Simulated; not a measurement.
Consider the substitution at a C–Sn bond: `F[CH2][SnH2][SH]` + `N#CO` → `N#COCF` + `[SH][SnH3]`.

Calculated with an electronic-structure code (gas phase, PBE0-D4/def2-TZVP geometries, no zero-point term in ΔE). CCSD(T)/CBS is the MP2 limit (def2-TZVPP, def2-QZVPP) plus CCSD(T) − MP2 in def2-TZVPP, frozen cores. This one scheme is used for every species. Functionals use def2-TZVPP. Elements past krypton have def2 core potentials. For Sn outer-core shells are correlated without core-valence functions, which leaves a few kJ/mol of doubt a bond. Each species was taken in one conformer, which may not be the lowest.

`F[CH2][SnH2][SH]`:

Z-matrix (Å, degrees):
```
C
Sn 1 2.168
F 1 1.386 2 108.8
H 1 1.093 2 111.5 3 -119.6
H 1 1.092 2 110.2 3 118.8
S 2 2.402 1 106.7 3 -60.5
H 2 1.707 1 109.9 3 59.3
H 2 1.706 1 111.9 3 -175.9
H 6 1.344 2 92.8 1 51.5
```

`N#CO`:

Cartesian coordinates in Å:
```
N 0.670 0.704 -1.292
C 0.257 0.091 -0.407
O -0.169 -0.649 0.560
H -0.757 -0.146 1.139
```

`N#COCF`:

Cartesian coordinates in Å:
```
N -0.804 1.132 2.078
C -0.525 0.301 1.330
O -0.240 -0.662 0.522
C 0.237 -0.274 -0.758
F 1.517 0.138 -0.658
H 0.187 -1.178 -1.363
H -0.372 0.543 -1.150
```

`[SH][SnH3]`:

```xyz
6

S     0.117    1.779    0.537
Sn   -0.236   -0.546    0.031
H     1.098    1.923   -0.369
H     1.204   -1.414    0.315
H    -0.708   -0.707   -1.600
H    -1.475   -1.035    1.087
```

```json
{"level": "ωB97X-V", "ΔE (kcal/mol)": "3.3"}
{"level": "r2SCAN", "ΔE (kcal/mol)": "3.9"}
{"level": "HF/def2-TZVPP", "ΔE (kcal/mol)": "-0.3"}
{"level": "SCS-MP2/def2-TZVPP", "ΔE (kcal/mol)": "4.2"}
{"level": "CCSD/def2-TZVPP", "ΔE (kcal/mol)": "3.8"}
{"level": "SCS-MP2/def2-QZVPP", "ΔE (kcal/mol)": "5.3"}
{"level": "HF/CBS(def2)", "ΔE (kcal/mol)": "-0.2"}
{"level": "CCSD/CBS(def2)", "ΔE (kcal/mol)": "5.8"}
```

**Question.** What does CCSD(T)/CBS give? (Estimate.)

**Answer.** The program gave: +6.0 kcal/mol. The listed levels differ from it by -2.7, -2.1, -6.3, -1.8, -2.2, -0.7, -6.2, -0.2 kcal/mol.

Largest T1 diagnostic among the species: 0.014.

The D4 term adds +0.8 kcal/mol with B3LYP and +0.4 kcal/mol with PBE0; it sums over pairs of atoms, weighted by their polarisabilities, and B3LYP, whose exchange is more repulsive, gets the larger term. In def2-TZVPP, CCSD(T) changes the Hartree–Fock value by +4.3 kcal/mol (the triples alone add +0.3 kcal/mol) and MP2 changes it by +5.6 kcal/mol.

B3LYP here is the variant with VWN-RPA as its local correlation; programs differ in this.

CCSD(T)/CBS has its own doubt, a few kJ/mol and more with outer-core shells, so smaller differences from it don't rank the levels.

Wall-clock times of runs on species here (4 to 9 atoms): PBE0-D4/def2-TZVPP single point (4 runs), 1 to 2.6 s each on 2 to 4 threads; wB97X-V/def2-TZVPP single point (4 runs), 2.7 to 6.6 s each on 2 to 4 threads; CCSD(T)/def2-TZVPP single point (4 runs), 6.6 s to 2.1 min each on 2 to 4 threads, plus one NVIDIA H100 GPU for one of the runs; CCSD(T)/def2-QZVPP single point (2 runs), 18 to 21 s each on one NVIDIA H100 GPU, with 2 threads; PBE0-D4/def2-TZVP relaxation (4 runs), 5.5 to 49 s each on 2 to 4 threads; PBE0-D4/def2-TZVP vibrational analysis (3 runs), 22 s to 1.8 min each on 2 to 4 threads. They ran on AMD EPYC 7R13 or Arm Neoverse V2 (where recorded). Some hosts and some GPUs were shared, and the program was a development build.
